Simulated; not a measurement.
Consider the ligand exchange at a B–C bond: `N#CB(N)O` + H₂Se → `NB(O)[SeH]` + `C#N`.

Calculated with an electronic-structure code (gas phase, PBE0-D4/def2-TZVP geometries, no zero-point term in ΔE). CCSD(T)/CBS adds triple-zeta CCSD(T) − MP2 to the extrapolated MP2 energy (def2 sets, frozen cores). This one scheme is used for every species. DFT in def2-TZVPP. B3LYP here is the variant with VWN-RPA as its local correlation; programs differ in this. HSE06 is defined as in plane-wave codes. For Se outer-core shells are correlated without core-valence functions, which leaves a few kJ/mol of doubt a bond. Scalar relativity is left out up to krypton. Each species was taken in one conformer, which may not be the lowest.

```tsv
level	ΔE (kcal/mol)	difference from CCSD(T)/CBS
LDA (SPW92)	5.2	2.3
PBE-D4	4.5	1.6
revPBE-D4	3.9	1.0
r2SCAN-D4	4.5	1.6
B97M-V	5.4	2.5
PBE0-D4	4.1	1.2
B3LYP-D4	4.9	2.0
r2SCAN0-D4	4.1	1.2
HSE06-D4	4.1	1.2
BHLYP-D4	4.6	1.7
CAM-B3LYP-D4	5.4	2.5
ωB97X-V	4.2	1.3
ωB97M-V	4.4	1.5
B2PLYP	4.7	1.8
PBE	5.0	2.1
revPBE	5.1	2.2
BLYP	6.4	3.5
r2SCAN	4.6	1.7
PBE0	4.6	1.7
r2SCANh	4.4	1.5
HSE06	4.6	1.7
BHLYP	5.6	2.7
CAM-B3LYP	5.9	3.0
LC-ωPBE	4.3	1.4
RPA@PBE/def2-TZVPP	3.8	0.9
HF/def2-SVP	6.4	3.5
MP2/def2-SVP	4.8	1.9
CCSD/def2-SVP	5.7	2.8
CCSD(T)/def2-SVP	5.6	2.7
HF/def2-TZVPP	5.5	2.6
MP2/def2-TZVPP	2.6	-0.3
SCS-MP2/def2-TZVPP	3.5	0.6
CCSD/def2-TZVPP	3.7	0.8
CCSD(T)/def2-TZVPP	3.5	0.6
HF/def2-QZVPP	5.7	2.8
MP2/def2-QZVPP	2.3	-0.6
SCS-MP2/def2-QZVPP	3.2	0.3
HF/CBS(def2)	5.7	2.8
MP2/CBS(def2)	2.0	-0.9
CCSD/CBS(def2)	3.1	0.2
CCSD(T)/CBS	2.9	0
```

Problem. What do rigid-rotor, harmonic-oscillator terms from PBE0-D4/def2-TZVP frequencies (298.15 K, 1 bar) make of the CCSD(T)/CBS value? (Best estimate.)

Solution. Computed: ΔZPE = +1.1 kcal/mol, ΔH = +4.0 kcal/mol, ΔS = -4 J/(mol·K), ΔG = +4.3 kcal/mol.

Largest T1 diagnostic among the species: 0.014.

From BLYP to BHLYP (50 % exact exchange), in def2-TZVPP and without D4, ΔE moves by −0.8 kcal/mol. The D4 term adds −1.0 kcal/mol with B3LYP and −0.5 kcal/mol with PBE0; it sums over pairs of atoms, weighted by their polarisabilities, and B3LYP, whose exchange is more repulsive, gets the larger term.

CCSD(T)/CBS has its own doubt, a few kJ/mol and more with outer-core shells, so smaller differences from it don't rank the levels.

Wall times of runs on species here (3 to 8 atoms): revPBE-D4/def2-TZVPP single point (4 runs), 0.25 to 1.9 s each; BHLYP-D4/def2-TZVPP single point (4 runs), 0.35 to 2.7 s each; CCSD(T)/def2-SVP single point (4 runs), 0.25 to 3.5 s each; wB97X-V/def2-TZVPP single point (4 runs), 0.85 to 8 s each; PBE0-D4/def2-TZVP relaxation (4 runs), 1.3 to 26 s each; PBE0-D4/def2-TZVP vibrational analysis (4 runs), 3.6 s to 1.7 min each. They ran on 2 threads of various AMD EPYC, Arm Neoverse and Intel Xeon processors (where recorded). Some hosts were shared, so the times are rough. The program was a development build.
